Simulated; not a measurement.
`[SH][Hf]([Cl])([Cl])[Cl]` + `CC(C)N` → `CC(C)[NH][Hf]([Cl])([Cl])[Cl]` + H₂S  (ligand exchange at the Hf–S bond)

Isolated molecules relaxed with PBE0-D4/def2-TZVP; ΔE leaves out vibrations. CBS: MP2 limit from def2 TZ/QZ plus the TZ coupled-cluster correction, frozen cores. This one scheme is used for every species. Functionals use def2-TZVPP. Elements past krypton have def2 core potentials. For Hf outer-core shells are correlated without core-valence functions, which leaves a few kJ/mol of doubt a bond. Each species was taken in one conformer, which may not be the lowest.

| species | B97M-V energy (Eh) |
| --- | --- |
| `[SH][Hf]([Cl])([Cl])[Cl]` | -1827.32952 |
| `CC(C)N` | -174.55160 |
| `CC(C)[NH][Hf]([Cl])([Cl])[Cl]` | -1602.57487 |
| H₂S | -399.30186 |

**Question.** Work out ΔE.

**Answer.** ΔE = (-1602.57487) + (-399.30186) − (-1827.32952) − (-174.55160) = 0.00439 Eh = +0.12 eV. CCSD(T)/CBS gives +0.05 eV.

Largest T1 diagnostic among the species: 0.014.

At CCSD(T), def2-SVP lies −0.19 eV from the extrapolated value and def2-TZVPP −0.05 eV. The D4 term adds −0.11 eV with B3LYP and −0.07 eV with PBE0; it sums over pairs of atoms, weighted by their polarisabilities, and B3LYP, whose exchange is more repulsive, gets the larger term.

B3LYP here is the variant with VWN-RPA as its local correlation; programs differ in this.

Wall-clock times of runs on species here: PBE0-D4/def2-TZVP vibrational analysis (4 runs), 2.9 s to 3.8 min each. They ran on 2 to 5 threads of various AMD EPYC, Arm Neoverse and Intel Xeon processors (where recorded), plus one NVIDIA H100 GPU for one of the runs. Some shared hosts and GPUs; development build.
